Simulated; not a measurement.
He, 2 electrons, occupied as [He]. Method: non-relativistic Kohn-Sham, LDA (Slater exchange, VWN5 correlation), spin-polarised, spherical densities, point nucleus; computed with a radial shooting solver on a logarithmic mesh with Libxc functionals.

Normalised radial functions P(r) = r R(r), r in bohr:

| r | 1s |
|---|---|
| 0.05156 | 0.2190 |
| 0.05586 | 0.2352 |
| 0.06051 | 0.2525 |
| 0.06555 | 0.2708 |
| 0.07101 | 0.2902 |
| 0.07692 | 0.3107 |
| 0.08333 | 0.3323 |
| 0.09027 | 0.3551 |
| 0.09779 | 0.3790 |
| 0.1059 | 0.4041 |
| 0.1148 | 0.4302 |
| 0.1243 | 0.4574 |
| 0.1347 | 0.4855 |
| 0.1459 | 0.5145 |
| 0.158 | 0.5443 |
| 0.1712 | 0.5748 |
| 0.1855 | 0.6057 |
| 0.2009 | 0.6368 |
| 0.2176 | 0.6680 |
| 0.2358 | 0.6989 |
| 0.2554 | 0.7293 |
| 0.2767 | 0.7588 |
| 0.2997 | 0.7870 |
| 0.3273 | 0.8161 |
| 0.3545 | 0.8404 |
| 0.3841 | 0.8620 |
| 0.416 | 0.8806 |
| 0.4507 | 0.8957 |
| 0.4882 | 0.9069 |
| 0.5289 | 0.9138 |
| 0.5729 | 0.9159 |
| 0.6207 | 0.9129 |
| 0.6724 | 0.9047 |
| 0.7284 | 0.8909 |
| 0.789 | 0.8716 |
| 0.8547 | 0.8468 |
| 0.9259 | 0.8166 |
| 1.003 | 0.7812 |
| 1.087 | 0.7411 |
| 1.177 | 0.6968 |
| 1.275 | 0.6489 |
| 1.381 | 0.5981 |
| 1.496 | 0.5453 |
| 1.621 | 0.4913 |
| 1.756 | 0.4371 |
| 1.902 | 0.3836 |
| 2.061 | 0.3318 |
| 2.232 | 0.2825 |
| 2.418 | 0.2365 |
| 2.62 | 0.1944 |
| 2.838 | 0.1566 |
| 3.074 | 0.1236 |
| 3.33 | 0.0953 |
| 3.608 | 0.0718 |
| 3.908 | 0.0526 |

1s: eigenvalue -15.522 eV, 0 radial nodes, <r> = 0.959 bohr, 90 % of the charge inside 1.76 bohr.

Cost: the run behind this needed 0.07 s (wall time) on one thread (processor not recorded).
